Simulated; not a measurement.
Correlation energies from several functionals, in hartree. Species: P [Ne] 3s2 3p3; C2+ [He] 2s2; Sb [Kr] 4d10 5s2 5p3; He+ 1s1; Li [He] 2s1. Method: non-relativistic Kohn-Sham, LDA (Slater exchange, Perdew-Wang correlation), spin-polarised, spherical densities, point nucleus; computed with a radial shooting solver on a logarithmic mesh with Libxc functionals. Every spin shell is full or empty, so the densities are truly spherical. Functionals are evaluated on that one density, not self-consistently.

functional	P	C2+	Sb	He+	Li
PW92	-1.1123	-0.27352	-4.8336	-0.029195	-0.15016
VWN5	-1.1181	-0.27467	-4.8551	-0.029137	-0.15083
PZ	-1.1075	-0.27326	-4.8305	-0.029318	-0.14953
Wigner	-0.68870	-0.19944	-2.6499	0	-0.10415
PBE	-0.52375	-0.095702	-2.7012	-0.0060890	-0.050761
PBEsol	-0.61535	-0.11792	-3.0580	-0.0083597	-0.064210
LYP	-0.56758	-0.11461	-2.5549	0	-0.053743
P86	-0.59461	-0.10753	-3.0642	0.0022520	-0.052176
PW91	-0.57523	-0.10847	-2.9182	-0.0072093	-0.056852
OP (B88)	-0.54326	-0.12149	-2.4755	0	-0.061758
TPSS	-0.52887	-0.097478	-2.7015	0	-0.048941
SCAN	-0.52363	-0.096213	-2.7015	0	-0.045990
B95	-0.60009	-0.11615	-3.2832	0	-0.053623
Tao-Mo	-0.47734	-0.074266	-2.6080	0	-0.034351

Timing: 5 timed runs behind this took 0.07 to 0.25 s of wall time each (median 0.09 s), on one thread (processor not recorded).
